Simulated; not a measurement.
Ideal-gas functions of CH3F2In, SMILES `F[CH2][InH][F]` at 600 K and 1 bar, from a frequency run at PBE0-D4/def2-TZVP.

Molar mass 167.85 g/mol, point group Cs (symmetry number 1), electronic degeneracy 1, moments of inertia 48.522, 238.43, 283.788 u Å². Harmonic wavenumbers (cm⁻¹, unscaled): 46, 89, 234, 372, 451, 540, 573, 688, 1057, 1242, 1259, 1461, 1879, 3054, 3115.

Use S(trans) = R[1.5 ln M + 2.5 ln T − 1.1517]; rotational temperatures θ = 24.2544 K / I; S(rot) = R[ln(√π/σ · √(T³/θAθBθC)) + 1.5]; for each mode x = 1.438777 ν̃/T, S = R[x/(eˣ − 1) − ln(1 − e⁻ˣ)] and H = RT x/(eˣ − 1); 1 cm⁻¹ = 0.0119627 kJ/mol; R = 8.31446 J/(mol·K).

**Question.** By hand: the entropy, in J/(mol·K).

**Answer.** Translation 187.3. Rotation: θ = 0.4999, 0.1017, 0.0855 K, giving 119.6. Vibration, mode by mode: 26.65, 21.17, 13.23, 9.53, 8.06, 6.72, 6.30, 5.03, 2.50, 1.76, 1.71, 1.16, 0.51, 0.05, 0.04, in all 104.4. Electronic 0.0. Sum 411.3 J/(mol·K).

**Question.** By hand: H − E and G − E in kJ/mol, counted from the electronic energy.

**Answer.** Zero-point energy ½ × 16060 × 0.0119627 = 96.1; thermal vibration 29.0; translation, rotation and pV give 4 RT = 20.0. H − E = 145.1 kJ/mol, and G − E = 145.1 − 600 × 411.3/1000 = -101.7 kJ/mol.

Vibration gives 25 % of the entropy, 47.8 J/(mol·K) of it from the modes under 150 cm⁻¹: soft modes count most, and the harmonic formula is weakest for them. The sum counts one conformer and one mirror image; others add a mixing term.

Wall times of runs on this molecule (7 atoms): PBE0-D4/def2-TZVP relaxation, 38 s; PBE0-D4/def2-TZVP vibrational analysis, 99 s. They ran on 2 threads of Arm Neoverse V2. The hosts were shared with other jobs. The program was a development build.
